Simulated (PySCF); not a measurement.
## Electron correlation in Al⁻ (aluminium, charge -1)

[Ne] 3s2 3p2, high-spin 3P determinant. All numbers are calculated (PySCF 2.14, the non-relativistic Hamiltonian (point nucleus), in dyall-acv3z (19s12p6d4f, 113 functions)). Frozen: 1s2; 12 electrons correlated; the 18 highest virtual orbitals of each spin left out.

```tsv
level	correlation energy (mhartree)
CCSD	-356.21
(T)	-6.79
CCSD(T)	-363.00
```

Diagnostics: T1 = 0.013, D1 = 0.0496, largest double amplitude 0.075.

Question: Is a single reference adequate?

Answer: Mostly. T1 lies below 0.03, but a double amplitude of this size points to a near-degeneracy that CCSD handles and MP2 describes poorly.
